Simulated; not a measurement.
Task: Spin polarisation of the 4p2 shell in neutral germanium. Start: [Ar] 3d10 4s2 4p(up 1, down 1); electrons of 4p are moved from spin down to spin up, other shells keep equal spins. Method: non-relativistic Kohn-Sham, PBEsol, spin-polarised, spherical densities, point nucleus; computed with a radial shooting solver on a logarithmic mesh with Libxc functionals. Estimate the energy gained and the exchange splitting at a moment of 2 Bohr magnetons.

Result: At moment 2 the spin-polarisation energy is -0.754 eV and the 4p exchange splitting 1.542 eV, that is 0.771 eV per Bohr magneton; E = -I m^2/4 would give I = 0.754 eV.

Of two timed runs behind this, the shorter needed 0.21 s of wall time and the longer 0.22 s, on one thread (processor not recorded).
